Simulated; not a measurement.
Species: Ag+. Configuration: [Kr] 4d9.5 5s0.5 (fractional occupations, a model configuration).

Method: Dirac Kohn-Sham, PBE, spin-unpolarised, spherical densities, finite nucleus; open shells fill j = l - 1/2 first; Fermi nuclear charge, rms radius 4.5454 fm; computed with a radial shooting solver on a logarithmic mesh with Libxc functionals.

Energy parts (eV):
| part | energy |
|---|---|
| total | -144676.423 |
| kinetic | 151402.893 |
| electron-nucleus | -350392.654 |
| Hartree | 58371.713 |
| exchange-correlation | -4058.376 |

Orbitals (lengths in bohr, moments of r in powers of bohr):
orbital,occ.,eigenvalue (eV),<r>,<r^4>,<r^2>
1s1/2,2,-25324.77,0.03111,4.451e-06,0.001308
2s1/2,2,-3736.695,0.1345,0.0007902,0.02140
2p1/2,2,-3473.245,0.1141,0.0005147,0.01600
2p3/2,4,-3297.920,0.1192,0.0005933,0.01732
3s1/2,2,-693.6276,0.3683,0.03701,0.1553
3p1/2,2,-588.8210,0.3600,0.03667,0.1507
3p3/2,4,-557.8795,0.3709,0.04107,0.1598
3d3/2,4,-372.3545,0.3437,0.03725,0.1409
3d5/2,6,-366.1238,0.3472,0.03862,0.1436
4s1/2,2,-105.4135,0.9113,1.337,0.9415
4p1/2,2,-72.4289,0.9777,1.900,1.096
4p3/2,4,-67.3270,1.009,2.163,1.167
4d3/2,4,-17.7506,1.347,10.03,2.209
4d5/2,5.5,-17.1653,1.368,10.73,2.279
5s1/2,0.5,-12.0224,2.774,122.3,8.767
5p1/2,0,-7.0135,3.549,343.8,14.47
5p3/2,0,-6.7318,3.662,386.7,15.38

The highest occupied level is 5s1/2 at -12.022 eV. The electron density at the nucleus is 1.457e+05 e/bohr^3.

The run behind this took 0.18 s of wall time on one thread (processor not recorded).
